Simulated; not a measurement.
Values are calculated unless marked as measured or tabulated.
Ac35+, configuration [Kr] 4d10 4f8.

Code: a radial shooting solver on a logarithmic mesh with Libxc functionals. Model: scalar-relativistic Kohn-Sham, LDA (Slater exchange, VWN5 correlation), spin-polarised, spherical densities, finite nucleus; open shells are filled with parallel spins first (spin-orbit coupling, left out, can overturn this in heavy ions); Fermi nuclear charge, rms radius 5.6697 fm.

Energy parts (eV):
part                       energy
total                  -681046.66
kinetic                 792016.30
electron-nucleus      -1647156.69
Hartree                 184489.57
exchange-correlation    -10395.85

Orbitals (lengths in bohr, moments of r in powers of bohr; <r^-3> diverges for s and p1/2):
\begin{tabular}{lrrrr}
orbital & occ. & eigenvalue (eV) & <r^-3> & <r^4> \\ \hline
1s up & 1 & -108162.8 & - & 2.338e-07 \\
1s down & 1 & -108162.8 & - & 2.338e-07 \\
2s up & 1 & -20985.05 & - & 0.00003251 \\
2s down & 1 & -20984.54 & - & 0.00003250 \\
2p up & 3 & -17840.16 & 41290 & 0.00002863 \\
2p down & 3 & -17839.73 & 41300 & 0.00002862 \\
3s up & 1 & -6151.540 & - & 0.001138 \\
3s down & 1 & -6143.232 & - & 0.001135 \\
3p up & 3 & -5268.920 & 9945 & 0.001317 \\
3p down & 3 & -5260.309 & 9969 & 0.001313 \\
3d up & 5 & -4463.925 & 1139 & 0.001007 \\
3d down & 5 & -4457.116 & 1142 & 0.001001 \\
4s up & 1 & -2371.614 & - & 0.02069 \\
4s down & 1 & -2359.974 & - & 0.02079 \\
4p up & 3 & -2069.924 & 2827 & 0.02676 \\
4p down & 3 & -2059.002 & 2813 & 0.02693 \\
4d up & 5 & -1758.971 & 305.2 & 0.03050 \\
4d down & 5 & -1748.208 & 303.1 & 0.03078 \\
4f up & 7 & -1438.925 & 71.85 & 0.02737 \\
4f down & 1 & -1426.686 & 71.52 & 0.02783 \\
5s up & 0 & -1217.308 & - & 0.2226 \\
5s down & 0 & -1211.887 & - & 0.2250 \\
5p up & 0 & -1096.370 & 1032 & 0.2894 \\
5p down & 0 & -1091.533 & 1024 & 0.2929 \\
\end{tabular}

The highest occupied level is 4f down at -1426.7 eV. Summed over all electrons, <r^2> = 4.037 bohr^2, which gives a Langevin (diamagnetic) susceptibility term of -3.2 x 10^-6 cm^3/mol. The electron density at the nucleus is 5.279e+06 e/bohr^3 (large components only).

The calculation behind this took 0.18 s (wall time) on one thread (processor not recorded).
